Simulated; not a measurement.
Values are calculated unless marked as measured or tabulated.
Species: the aluminium ion Al+. Configuration: [Ne] 3s2 (the NIST ground configuration).

Code: a radial shooting solver on a logarithmic mesh with Libxc functionals. Model: Dirac Kohn-Sham, PBE, spin-unpolarised, spherical densities, point nucleus.

Energy parts (eV):
part                      energy
total                  -6598.032
kinetic                 6612.913
electron-nucleus      -15686.844
Hartree                 2972.439
exchange-correlation    -496.540

Orbitals (lengths in bohr, moments of r in powers of bohr):
orbital,occ.,eigenvalue (eV),<1/r>
1s1/2,2,-1519.534,12.63
2s1/2,2,-116.4940,2.341
2p1/2,2,-78.2776,2.218
2p3/2,4,-77.8357,2.207
3s1/2,2,-14.8100,0.5656
3p1/2,0,-9.0692,0.4567
3p3/2,0,-9.0454,0.4556

The highest occupied level is 3s1/2 at -14.810 eV. The density falls to 0.001 e/bohr^3 at r = 3.89 bohr. Summed over all electrons, <r^2> = 16.79 bohr^2, which gives a Langevin (diamagnetic) susceptibility term of -13.3 x 10^-6 cm^3/mol.

Cost: the run behind this took 0.05 s on one thread (processor not recorded).
